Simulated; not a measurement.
Input file:

```yaml
crystal:
  periodic: [false, false, false]
  atoms:
    - { symbol: Ge, position_ang: [0.191647, -0.148016, -0.001551] }
    - { symbol: H, position_ang: [-0.11859, 0.211952, 1.459142] }
    - { symbol: H, position_ang: [1.083616, 0.813361, -0.768394] }
    - { symbol: F, position_ang: [-1.371974, 0.016552, -0.911916] }
    - { symbol: H, position_ang: [0.510579, -1.619916, -0.214506] }
    - { symbol: O, position_ang: [-2.370266, -0.263577, 1.504408] }
    - { symbol: Al, position_ang: [-3.053252, -0.514659, -0.060866] }
    - { symbol: H, position_ang: [-3.154444, -2.007901, -0.581718] }
    - { symbol: H, position_ang: [-4.064893, 0.604274, -0.499127] }
    - { symbol: H, position_ang: [-1.666823, -0.68347, 2.022727] }
basis:
  gaussian: { orbitals: def2-SVP }
hamiltonian:
  xc: { name: BHLYP }
  dispersion: d4
relax:
  f_tol: 0.03
  max_steps: 50
```

Run as:

```bash
$ dft run input.yaml --threads 2 --pin off --max-ram 3072MiB --backend cpu --events-out ev --progress --plain --runs-dir out
```

Hardware: 2 threads of Intel(R) Xeon(R) 6975P-C (Granite Rapids), with other jobs on the host.

Problem. Roughly how long does this run take, and how much memory?

Solution. 26 s, with a peak of 0.26 GiB, for 14 ionic steps.
